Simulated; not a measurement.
Pt XXI, configuration [Kr] 4d9 4f12 5f1 (not the ground configuration). Method: scalar-relativistic Kohn-Sham, PBEsol, spin-polarised, spherical densities, finite nucleus; open shells are filled with parallel spins first (spin-orbit coupling, left out, can overturn this in heavy ions); Fermi nuclear charge, rms radius 5.427 fm; computed with a radial shooting solver on a logarithmic mesh with Libxc functionals.

Local quantities along the radius. ELF = 1/(1 + alpha^2) is the electron localisation function; alpha = (tau - tau_W)/tau_unif compares the Pauli kinetic energy density with that of the uniform gas (summed over spins). tau is taken from the large components.

r (bohr),ELF,alpha
0.001452,0.999,0.02545
0.001905,0.999,0.02859
0.002501,0.999,0.03345
0.003283,0.998,0.04117
0.004309,0.997,0.05399
0.005701,0.994,0.07746
0.007483,0.986,0.1213
0.009822,0.957,0.2121
0.01289,0.855,0.4124
0.01692,0.595,0.8255
0.02221,0.357,1.341
0.02916,0.377,1.286
0.03827,0.603,0.8108
0.05023,0.741,0.5910
0.06593,0.638,0.7536
0.08654,0.373,1.298
0.1136,0.446,1.115
0.1491,0.697,0.6587
0.1957,0.609,0.8009
0.2569,0.285,1.582
0.3372,0.531,0.9403
0.4461,0.722,0.6212
0.5856,0.568,0.8730
0.7686,0.163,2.264
1.009,0.026,6.154
1.324,0.020,6.997
1.738,0.005,14.19
2.282,0.000,72.61
2.995,0.000,1142

On this mesh the ELF has minima near r = 0.025, 0.099, 0.26 bohr, which separate the shells, and maxima near 0.050 (0.74), 0.17 (0.71), 0.45 (0.72).

Self-consistent cycle (total energy in hartree, residual of the potential): 1: -18067.61949, 7e+01; 2: -18174.73476, 4e+01; 3: -18228.85774, 3e+00; 4: -18230.16336, 1e+00; 5: -18230.02646, 2e-01; 6: -18230.02847, 4e-02; 7: -18230.02891, 5e-03; 8: -18230.02896, 2e-04; 9: -18230.02897, 9e-05; 10: -18230.02897, 4e-05; 11: -18230.02896, 5e-06; 12: -18230.02896, 7e-08; 13: -18230.02896, 4e-08; 14: -18230.02896, 1e-09.

Cost: the run behind this took 0.31 s of wall time on one thread (processor not recorded).
